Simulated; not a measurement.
The numbers below are computed, except where a source is named.
Isoelectronic series with 8 electrons, each ion in its NIST ground configuration. Code: a radial shooting solver on a logarithmic mesh with Libxc functionals. Model: scalar-relativistic Kohn-Sham, r2SCAN, spin-polarised, spherical densities, finite nucleus; open shells are filled with parallel spins first (spin-orbit coupling, left out, can overturn this in heavy ions); meta-GGA in the generalised Kohn-Sham scheme; Fermi nuclear charge, rms radius of each element as measured or else 0.836 A^(1/3) + 0.57 fm. Total energies (hartree) and mean radii <r> (bohr) (* marks an orbital that is empty in some or all of the ions):

ion	configuration	E (hartree)	3p up*	3s down*	3s up*	2p down	2p up	2s down	2s up
Th82+	[He] 2s2 2p4	-15342.0113	0.1384	0.1390	0.1387	0.05336	0.05327	0.05802	0.05795
Pa83+	[He] 2s2 2p4	-15740.3748	0.1365	0.1369	0.1366	0.05265	0.05256	0.05709	0.05702
U84+	[He] 2s2 2p4	-16145.1362	0.1348	0.1348	0.1345	0.05195	0.05186	0.05618	0.05611
Np85+	[He] 2s2 2p4	-16558.5431	0.1330	0.1328	0.1325	0.05127	0.05118	0.05528	0.05522
Pu86+	[He] 2s2 2p4	-16978.3858	0.1313	0.1308	0.1305	0.05060	0.05052	0.05440	0.05434
Am87+	[He] 2s2 2p4	-17406.7254	0.1296	0.1289	0.1286	0.04995	0.04986	0.05354	0.05348
Cm88+	[He] 2s2 2p4	-17843.6987	0.1280	0.1269	0.1267	0.04931	0.04922	0.05268	0.05262
Bk89+	[He] 2s2 2p4	-18288.3992	0.1264	0.1251	0.1248	0.04868	0.04860	0.05184	0.05178
Cf90+	[He] 2s2 2p4	-18741.3199	0.1248	0.1232	0.1229	0.04806	0.04798	0.05101	0.05096
Es91+	[He] 2s2 2p4	-19203.0099	0.1233	0.1214	0.1211	0.04746	0.04738	0.05020	0.05015
Fm92+	[He] 2s2 2p4	-19673.2984	0.1217	0.1196	0.1193	0.04686	0.04679	0.04940	0.04935
Md93+	[He] 2s2 2p4	-20152.8859	0.1203	0.1178	0.1176	0.04628	0.04621	0.04860	0.04856
No94+	[He] 2s2 2p4	-20641.7889	0.1188	0.1161	0.1158	0.04571	0.04564	0.04782	0.04778
Lr95+	[He] 2s2 2p4	-21139.7764	0.1174	0.1144	0.1141	0.04515	0.04508	0.04705	0.04701
Rf96+	[He] 2s2 2p4	-21648.0355	0.1160	0.1127	0.1124	0.04460	0.04453	0.04629	0.04625
Db97+	[He] 2s2 2p4	-22166.4052	0.1146	0.1110	0.1108	0.04406	0.04399	0.04554	0.04550

Cost: 16 timed runs behind this took 0.08 s of wall time each, on one thread (processor not recorded).
